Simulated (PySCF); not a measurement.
Geometry (Å), atoms numbered from 1 in this order:
```xyz
21

Zn    0.4785   -0.0865    0.4079
Cl    0.1871    0.1017    2.5837
Cl    2.3340   -0.4420   -0.7373
S    -0.3056    2.0723   -0.4708
C     1.1415    2.8916    0.2419
C    -1.5774    2.4933    0.7403
H     1.2373    2.6103    1.3011
H     1.0588    3.9806    0.1244
H     2.0100    2.5093   -0.3129
H    -1.3110    2.0608    1.7167
H    -1.6924    3.5846    0.7952
H    -2.5161    2.0488    0.3822
S    -0.9583   -1.9469   -0.3134
C     0.1167   -3.1263    0.5409
C    -0.4102   -2.1573   -2.0218
H     1.1619   -2.9464    0.2483
H    -0.1903   -4.1558    0.3110
H     0.0003   -2.9250    1.6149
H     0.6556   -1.8938   -2.0989
H    -0.6005   -3.1892   -2.3483
H    -1.0066   -1.4682   -2.6348
```

Geometry: PBE0-D3(BJ)/def2-SVP; GIAO shifts from PySCF 2.14, gas phase, non-relativistic, averaged over equivalent atoms.

At PBE0/pcSseg-1 (pcSseg-2 on Zn) (297 basis functions):
```json
{"atoms": "Cl2/Cl3", "δ (ppm)": "-135.0"}
{"atoms": "S4/S13", "δ (ppm)": "-112.4"}
{"atoms": "C5/C6/C14/C15", "δ (ppm)": "21.9"}
{"atoms": "H7/H8/H9/H10/H11/H12/H16/H17/H18/H19/H20/H21", "δ (ppm)": "2.37"}
```

δ = σ(ref) − σ, references computed at the same level: 35Cl (σref 943.27) vs HCl; CS2 for 33S (σref 495.66); 13C (σref 184.41), 1H (σref 31.27) against TMS.

Q: Estimate the result of repeating the calculation with PBE/pcSseg-1 (pcSseg-2 on Zn).

A: 
| atoms | δ at PBE/pcSseg-1 (pcSseg-2 on Zn) | change |
| --- | --- | --- |
| Cl2/Cl3 | -113.6 | +21.4 |
| S4/S13 | -80.5 | +31.9 |
| C5/C6/C14/C15 | 23.4 | +1.5 |
| H7/H8/H9/H10/H11/H12/H16/H17/H18/H19/H20/H21 | 2.39 | +0.02 |

References, each an isolated molecule treated in the same way: HCl for 35Cl (σ = 933.68 ppm); 33S (σ = 490.84 ppm) against CS2; TMS for 13C (σ = 180.03 ppm) and 1H (σ = 31.20 ppm).

The largest change is at S4/S13 (sulfur bonded to 2 C, Zn). Cost: 297 basis functions.

The averaged H atoms aren't alike in the static structure (σ from 28 to 30 ppm); the average presumes fast exchange among these sites.

Wall-clock times with 21 atoms in the input: PBE/pcSseg-1 Zn:pcSseg-2 NMR shielding, 38 s; PBE0/pcSseg-1 Zn:pcSseg-2 NMR shielding, 49 s. They ran on 2 threads of Intel Xeon 6975P-C. The times give a sense of scale, and aren't a controlled comparison. The hosts were shared, so the times are rough.
